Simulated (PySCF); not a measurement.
PySCF job for C₃H₅BF₂, SMILES C=C(F)B(C)F, HF/def2-TZVP. Geometry: PBE0-D3(BJ)/def2-SVP. The structure was generated by enumeration, and PubChem lists no compound with its InChIKey, so it may never have been made. Other conformers were not sampled.

```python
import numpy as np
from pyscf import gto, scf, dft, lo
from pyscf.data import radii
from pyscf.prop.polarizability import rks as pol

mol = gto.M(
    atom='''
    C     1.91313498    0.44731953    0.11288363
    C     0.69399304    0.21953125   -0.38462087
    F     0.47885439    0.36436506   -1.70419127
    B    -0.55504513   -0.21789665    0.45773733
    C    -1.96869365   -0.43811388   -0.15740925
    F    -0.35591063   -0.36501661    1.76752662
    H     2.74838055    0.74922817   -0.52454909
    H     2.07895067    0.32863117    1.18465131
    H    -2.60102606   -1.09959651    0.45163891
    H    -2.46999822    0.54692075   -0.20209074
    H    -1.91818140   -0.80225771   -1.19347638
    ''',
    basis='def2-TZVP',
    charge=0,
    spin=0,
    max_memory=1600,
    verbose=4,
)
mf = scf.RHF(mol).density_fit(auxbasis='def2-universal-jkfit')
mf.conv_tol = 1e-10
mf.max_cycle = 100
mf.kernel()
mf.analyze()

# [left out here: the lines that compute and print the populations, bond orders and multipoles]
```

Output:

```
PySCF version 2.14.0

[INPUT] verbose = 4
[INPUT] num. atoms = 11
[INPUT] num. electrons = 46
[INPUT] charge = 0
[INPUT] spin (= nelec alpha-beta = 2S) = 0
[INPUT] symmetry False subgroup None
[INPUT] Mole.unit = angstrom
[INPUT] Symbol           X                Y                Z      unit          X                Y                Z       unit  Magmom
[INPUT]  1 C      1.913134980000   0.447319530000   0.112883630000 AA    3.615301151525   0.845311401869   0.213319144647 Bohr   0.0
[INPUT]  2 C      0.693993040000   0.219531250000  -0.384620870000 AA    1.311456777954   0.414853938283  -0.726828106092 Bohr   0.0
[INPUT]  3 F      0.478854390000   0.364365060000  -1.704191270000 AA    0.904903650646   0.688550172761  -3.220454764175 Bohr   0.0
[INPUT]  4 B     -0.555045130000  -0.217896650000   0.457737330000 AA   -1.048883282474  -0.411764991960   0.864998190690 Bohr   0.0
[INPUT]  5 C     -1.968693650000  -0.438113880000  -0.157409250000 AA   -3.720291821670  -0.827915244571  -0.297460371973 Bohr   0.0
[INPUT]  6 F     -0.355910630000  -0.365016610000   1.767526620000 AA   -0.672573615521  -0.689781423817   3.340141229678 Bohr   0.0
[INPUT]  7 H      2.748380550000   0.749228170000  -0.524549090000 AA    5.193686525581   1.415836046109  -0.991254118990 Bohr   0.0
[INPUT]  8 H      2.078950670000   0.328631170000   1.184651310000 AA    3.928647392781   0.621022907295   2.238666529007 Bohr   0.0
[INPUT]  9 H     -2.601026060000  -1.099596510000   0.451638910000 AA   -4.915226896257  -2.077936251428   0.853473847097 Bohr   0.0
[INPUT] 10 H     -2.469998220000   0.546920750000  -0.202090740000 AA   -4.667620163963   1.033530429342  -0.381896150911 Bohr   0.0
[INPUT] 11 H     -1.918181400000  -0.802257710000  -1.193476380000 AA   -3.624837503235  -1.516047353221  -2.255343494337 Bohr   0.0

nuclear repulsion = 213.992530939608
number of shells = 86
number of NR pGTOs = 316
number of NR cGTOs = 216
basis = def2-TZVP
ecp = {}


[settings echo left out]
init E= -341.070313763769
  HOMO = -0.265855880458659  LUMO = -0.000979792140562097  gap/eV = 7.20765
cycle= 1 E= -340.160579125913  delta_E= 0.91  |g|= 0.675  |ddm|= 2.37
  HOMO = -0.42737804400274  LUMO = 0.0351353429275605  gap/eV = 12.58563
cycle= 2 E= -340.243659778462  delta_E= -0.0831  |g|= 0.395  |ddm|= 0.669
  HOMO = -0.390279356023996  LUMO = 0.0733601064194893  gap/eV = 12.61627
cycle= 3 E= -340.267702238097  delta_E= -0.024  |g|= 0.0701  |ddm|= 0.195
  HOMO = -0.384498288831018  LUMO = 0.0808111981039623  gap/eV = 12.66172
cycle= 4 E= -340.269299089038  delta_E= -0.0016  |g|= 0.0125  |ddm|= 0.0867
  HOMO = -0.38804037061205  LUMO = 0.0787626723999253  gap/eV = 12.70236
cycle= 5 E= -340.269362188614  delta_E= -6.31e-05  |g|= 0.00323  |ddm|= 0.0193
  HOMO = -0.387193916343808  LUMO = 0.0792736741818345  gap/eV = 12.69323
cycle= 6 E= -340.269368281843  delta_E= -6.09e-06  |g|= 0.00112  |ddm|= 0.00583
  HOMO = -0.387404472288097  LUMO = 0.079258546716293  gap/eV = 12.69855
cycle= 7 E= -340.269369000406  delta_E= -7.19e-07  |g|= 0.00033  |ddm|= 0.00194
  HOMO = -0.387377237146097  LUMO = 0.079264103291564  gap/eV = 12.69796
cycle= 8 E= -340.269369076825  delta_E= -7.64e-08  |g|= 0.000127  |ddm|= 0.000604
  HOMO = -0.387376275467549  LUMO = 0.0792717628845558  gap/eV = 12.69814
cycle= 9 E= -340.269369084676  delta_E= -7.85e-09  |g|= 4.26e-05  |ddm|= 0.000199
  HOMO = -0.3873784488007  LUMO = 0.0792717142921902  gap/eV = 12.69820
cycle= 10 E= -340.269369086125  delta_E= -1.45e-09  |g|= 1.96e-05  |ddm|= 9.22e-05
  HOMO = -0.3873795156358  LUMO = 0.0792703330652706  gap/eV = 12.69819
cycle= 11 E= -340.26936908638  delta_E= -2.55e-10  |g|= 5.84e-06  |ddm|= 3.98e-05
  HOMO = -0.38737916457713  LUMO = 0.0792710502310463  gap/eV = 12.69820
cycle= 12 E= -340.269369086406  delta_E= -2.64e-11  |g|= 2.2e-06  |ddm|= 1.38e-05
  HOMO = -0.387379458261158  LUMO = 0.0792708163719915  gap/eV = 12.69820
Extra cycle  E= -340.269369086408  delta_E= -1.48e-12  |g|= 1.36e-06  |ddm|= 2.36e-06
converged SCF energy = -340.269369086408
**** SCF Summaries ****
Total Energy =                        -340.269369086407892
Nuclear Repulsion Energy =             213.992530939607803
One-electron Energy =                 -893.593810769899733
Two-electron Energy =                  339.331910743884009
Two-electron Coulomb Energy =          380.802324758203554
DFT Exchange-Correlation Energy =      -41.470414014319545
HOMO-LUMO gap [eV] =                    12.698200759381645
**** MO energy ****
MO #1   energy= -26.3005563937516  occ= 2
MO #2   energy= -26.2981716641999  occ= 2
MO #3   energy= -11.3048287153877  occ= 2
MO #4   energy= -11.2515996790434  occ= 2
MO #5   energy= -11.2084864218748  occ= 2
MO #6   energy= -7.65951932513711  occ= 2
MO #7   energy= -1.62133192022287  occ= 2
MO #8   energy= -1.61146212792312  occ= 2
MO #9   energy= -1.05071272650735  occ= 2
MO #10  energy= -0.964556057085264 occ= 2
MO #11  energy= -0.835027647149953 occ= 2
MO #12  energy= -0.777714638797001 occ= 2
[...]
pop of  1 C 4dz^2         0.00108
pop of  1 C 4dxz          0.00042
pop of  1 C 4dx2-y2       0.00022
pop of  1 C 4f-3          0.00037
pop of  1 C 4f-2          0.00025
pop of  1 C 4f-1          0.00037
pop of  1 C 4f+0          0.00090
pop of  1 C 4f+1          0.00048
pop of  1 C 4f+2          0.00064
pop of  1 C 4f+3          0.00042
pop of  2 F 1s            1.99999
pop of  2 F 2s            1.82691
pop of  2 F 3s            0.00341
pop of  2 F 4s            0.00066
pop of  2 F 5s            0.00001
pop of  2 F 2px           1.96073
pop of  2 F 2py           1.94093
pop of  2 F 2pz           1.58102
pop of  2 F 3px           0.00491
pop of  2 F 3py           0.00244
pop of  2 F 3pz           0.00103
pop of  2 F 4px           0.00094
pop of  2 F 4py           0.00109
pop of  2 F 4pz           0.00099
pop of  2 F 3dxy          0.00005
pop of  2 F 3dyz          0.00139
pop of  2 F 3dz^2         0.00447
pop of  2 F 3dxz          0.00137
pop of  2 F 3dx2-y2       0.00005
pop of  2 F 4dxy          0.00000
pop of  2 F 4dyz          0.00012
pop of  2 F 4dz^2         0.00040
pop of  2 F 4dxz          0.00016
pop of  2 F 4dx2-y2       0.00001
pop of  2 F 4f-3          0.00000
pop of  2 F 4f-2          0.00001
pop of  2 F 4f-1          0.00007
pop of  2 F 4f+0          0.00018
pop of  2 F 4f+1          0.00008
pop of  2 F 4f+2          0.00001
pop of  2 F 4f+3          0.00000
pop of  3 B 1s            1.99991
pop of  3 B 2s            0.73560
pop of  3 B 3s            0.00654
pop of  3 B 4s            0.00022
pop of  3 B 5s            0.00105
pop of  3 B 2px           0.80783
pop of  3 B 2py           0.29798
pop of  3 B 2pz           0.55455
pop of  3 B 3px           0.00809
pop of  3 B 3py           0.00259
pop of  3 B 3pz           0.01455
pop of  3 B 4px           0.00097
pop of  3 B 4py           0.00018
pop of  3 B 4pz           0.00180
pop of  3 B 3dxy          0.00172
pop of  3 B 3dyz          0.00280
pop of  3 B 3dz^2         0.00180
pop of  3 B 3dxz          0.00470
pop of  3 B 3dx2-y2       0.00176
pop of  3 B 4dxy          0.00022
pop of  3 B 4dyz          0.00052
pop of  3 B 4dz^2         0.00140
pop of  3 B 4dxz          0.00101
pop of  3 B 4dx2-y2       0.00033
pop of  3 B 4f-3          0.00026
pop of  3 B 4f-2          0.00025
pop of  3 B 4f-1          0.00053
pop of  3 B 4f+0          0.00068
pop of  3 B 4f+1          0.00063
pop of  3 B 4f+2          0.00046
pop of  3 B 4f+3          0.00029
pop of  4 C 1s            1.99999
pop of  4 C 2s            1.02604
pop of  4 C 3s            0.00211
pop of  4 C 4s            0.00194
pop of  4 C 5s            0.00003
pop of  4 C 2px           1.16989
pop of  4 C 2py           1.10036
pop of  4 C 2pz           1.12389
pop of  4 C 3px           0.00202
pop of  4 C 3py           0.00135
pop of  4 C 3pz           0.00281
pop of  4 C 4px           0.00062
pop of  4 C 4py           0.00048
pop of  4 C 4pz           0.00076
pop of  4 C 3dxy          0.00083
pop of  4 C 3dyz          0.00124
pop of  4 C 3dz^2         0.00190
pop of  4 C 3dxz          0.00144
pop of  4 C 3dx2-y2       0.00167
pop of  4 C 4dxy          0.00041
pop of  4 C 4dyz          0.00013
pop of  4 C 4dz^2         0.00036
pop of  4 C 4dxz          0.00031
pop of  4 C 4dx2-y2       0.00009
pop of  4 C 4f-3          0.00004
pop of  4 C 4f-2          0.00034
pop of  4 C 4f-1          0.00062
pop of  4 C 4f+0          0.00062
pop of  4 C 4f+1          0.00003
pop of  4 C 4f+2          0.00017
pop of  4 C 4f+3          0.00072
pop of  5 F 1s            1.99999
pop of  5 F 2s            1.77183
pop of  5 F 3s            0.00195
pop of  5 F 4s            0.00086
pop of  5 F 5s            0.00002
pop of  5 F 2px           1.94024
pop of  5 F 2py           1.87716
pop of  5 F 2pz           1.75214
pop of  5 F 3px           0.00465
pop of  5 F 3py           0.00065
pop of  5 F 3pz           0.00021
pop of  5 F 4px           0.00097
pop of  5 F 4py           0.00108
pop of  5 F 4pz           0.00144
pop of  5 F 3dxy          0.00007
pop of  5 F 3dyz          0.00176
pop of  5 F 3dz^2         0.00489
pop of  5 F 3dxz          0.00142
pop of  5 F 3dx2-y2       0.00004
pop of  5 F 4dxy          0.00001
pop of  5 F 4dyz          0.00016
pop of  5 F 4dz^2         0.00065
pop of  5 F 4dxz          0.00015
pop of  5 F 4dx2-y2       0.00001
pop of  5 F 4f-3          0.00000
pop of  5 F 4f-2          0.00001
pop of  5 F 4f-1          0.00007
pop of  5 F 4f+0          0.00023
pop of  5 F 4f+1          0.00008
pop of  5 F 4f+2          0.00001
pop of  5 F 4f+3          0.00000
pop of  6 H 1s            0.86259
pop of  6 H 2s            0.00663
pop of  6 H 3s            0.00227
pop of  6 H 2px           0.00086
pop of  6 H 2py           0.00018
pop of  6 H 2pz           0.00053
pop of  7 H 1s            0.85419
pop of  7 H 2s            0.00642
pop of  7 H 3s            0.00233
pop of  7 H 2px           0.00016
pop of  7 H 2py           0.00017
pop of  7 H 2pz           0.00140
pop of  8 H 1s            0.87988
pop of  8 H 2s            0.00460
pop of  8 H 3s            0.00175
pop of  8 H 2px           0.00046
pop of  8 H 2py           0.00041
pop of  8 H 2pz           0.00031
pop of  9 H 1s            0.86886
pop of  9 H 2s            0.00397
pop of  9 H 3s            0.00165
pop of  9 H 2px           0.00041
pop of  9 H 2py           0.00078
pop of  9 H 2pz           0.00003
pop of  10 H 1s           0.87237
pop of  10 H 2s           0.00425
pop of  10 H 3s           0.00179
pop of  10 H 2px          0.00003
pop of  10 H 2py          0.00012
pop of  10 H 2pz          0.00109
 [note: PySCF takes these on meta-Lowdin orbitals]
 ** Mulliken atomic charges  **
charge of    0C =     -0.22037
charge of    1C =      0.19154
charge of    2F =     -0.33344
charge of    3B =      0.54874
charge of    4C =     -0.44323
charge of    5F =     -0.36274
charge of    6H =      0.12693
charge of    7H =      0.13532
charge of    8H =      0.11259
charge of    9H =      0.12431
charge of   10H =      0.12034
Dipole moment(X, Y, Z, Debye):  0.18052,  0.06083,  0.23914
Mulliken charges [-0.2202  0.051  -0.28    0.5246 -0.4431 -0.3482  0.151   0.165   0.1284
  0.1312  0.1404] spin [0. 0. 0. 0. 0. 0. 0. 0. 0. 0. 0.]
lowdin charges [-0.113  -0.2248  0.1335 -0.5526 -0.233   0.2767  0.1299  0.1422  0.1399
  0.1559  0.1455] spin [0. 0. 0. 0. 0. 0. 0. 0. 0. 0. 0.]
meta_lowdin charges [-0.2204  0.1915 -0.3334  0.5487 -0.4432 -0.3627  0.1269  0.1353  0.1126
  0.1243  0.1203] spin [0. 0. 0. 0. 0. 0. 0. 0. 0. 0. 0.]
IAO charges [-0.276   0.1586 -0.3382  0.6407 -0.5663 -0.3846  0.1574  0.1644  0.142
  0.1528  0.1493] spin [0. 0. 0. 0. 0. 0. 0. 0. 0. 0. 0.]
bond order C1-C2: Mayer 1.887, Wiberg (Lowdin) 2.041
bond order C1-F3: Mayer 0.001, Wiberg (Lowdin) 0.151
bond order C2-F3: Mayer 0.902, Wiberg (Lowdin) 1.624
bond order C1-B4: Mayer 0.073, Wiberg (Lowdin) 0.323
bond order C2-B4: Mayer 1.031, Wiberg (Lowdin) 1.106
bond order F3-B4: Mayer -0.009, Wiberg (Lowdin) 0.123
bond order C2-C5: Mayer -0.025, Wiberg (Lowdin) 0.113
bond order B4-C5: Mayer 1.059, Wiberg (Lowdin) 1.323
bond order B4-F6: Mayer 1.051, Wiberg (Lowdin) 1.973
bond order C1-H7: Mayer 0.959, Wiberg (Lowdin) 0.889
bond order C2-H7: Mayer 0.001, Wiberg (Lowdin) 0.115
bond order C1-H8: Mayer 0.948, Wiberg (Lowdin) 0.874
bond order C2-H8: Mayer 0.008, Wiberg (Lowdin) 0.119
bond order B4-H9: Mayer 0.008, Wiberg (Lowdin) 0.122
bond order C5-H9: Mayer 0.967, Wiberg (Lowdin) 0.868
bond order B4-H10: Mayer 0.038, Wiberg (Lowdin) 0.143
bond order C5-H10: Mayer 0.941, Wiberg (Lowdin) 0.842
bond order B4-H11: Mayer 0.016, Wiberg (Lowdin) 0.125
bond order C5-H11: Mayer 0.962, Wiberg (Lowdin) 0.862
dipole / D [0.1805 0.0608 0.2391] traceless quadrupole (Buckingham) / D A [[ 7.0459  1.1223  1.8   ]
 [ 1.1223  0.7732  1.7338]
 [ 1.8     1.7338 -7.8191]]
ESP charges [-0.5846  0.1469 -0.2199  0.7072 -0.6978 -0.3549  0.2706  0.2301  0.1764
  0.165   0.161 ]
Isotropic polarizability 47.9041751217
Polarizability anisotropy 23.7280815796
 [note: PySCF takes this from the diagonal elements only; the off-diagonal ones (xy 6.04, xz 3.85, yz -0.51 bohr^3) are left out, so the rotation-invariant anisotropy is larger]
```

Self-consistency was reached.
